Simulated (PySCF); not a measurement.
H2Si (SMILES [SiH2]), triplet, geometry from GFN2-xTB; SVWN5/STO-3G in PySCF.

A correct input:

Here is a job for PySCF.
```python
from pyscf import gto, scf, dft

mol = gto.M(
    atom='''
Si   -0.001662    0.085384    0.004957
H    -1.257618   -0.625119    0.012335
H     1.280882   -0.570254   -0.081733
''',
    basis='sto-3g',
    charge=0,
    spin=2,
    verbose=3,
)

mf = dft.UKS(mol)
mf.xc = 'lda,vwn'
mf.kernel()
mf.analyze()
```

It converges to -285.94413 Eh.

Edit:
```diff
     atom='''
-Si   -0.001662    0.085384    0.004957
-H    -1.257618   -0.625119    0.012335
-H     1.280882   -0.570254   -0.081733
+Si   -0.00166170    0.08538378    0.00495698
+H    -1.25761844   -0.62511866    0.01233517
+Hh     1.28088231   -0.57025423   -0.08173290
 ''',
```

Question: What happens when this is run?

Answer: The element symbol of atom 3 was typed as Hh. The run stops with an error: `RuntimeError: Unsupported atom symbol HH`.

Edit:
```diff
     charge=0,
-    spin=2,
+    spin=4,
 )
```

Question: Predict the outcome of the edited job.

Answer: The spin was typed as 4, another state of the same parity. The run ends without an error, but with the wrong result: -285.48959 Eh against -285.94413 Eh for the correct input (285.2 kcal/mol). Signs: electrons (alpha, beta) 10, 6 in place of 9, 7; <S^2> 6.00 in place of 2.00.

Edit:
```diff
     atom='''
-Si   -0.001662    0.085384    0.004957
-H    -1.257618   -0.625119    0.012335
-H     1.280882   -0.570254   -0.081733
+Si   -0.00166170    0.08538378    0.00495698
+H    -1.25761844   -0.62511866    0.01233517
+H     1.28088231   -0.57025423
 ''',
```

Question: What happens when this is run?

Answer: The z coordinate of atom 3 was lost. The run stops with an error: `ValueError: Coordinates error in H     1.28088231   -0.57025423`.

Edit:
```diff
 mf = dft.UKS(mol)
-mf.xc = 'lda,vwn'
+mf.xc = 'ldavwn'
 mf.kernel()
```

Question: Predict the outcome of the edited job.

Answer: The functional is misspelt as ldavwn. The run stops with an error: `KeyError: "LibXCFunctional: name 'LDAVWN' not found."`.
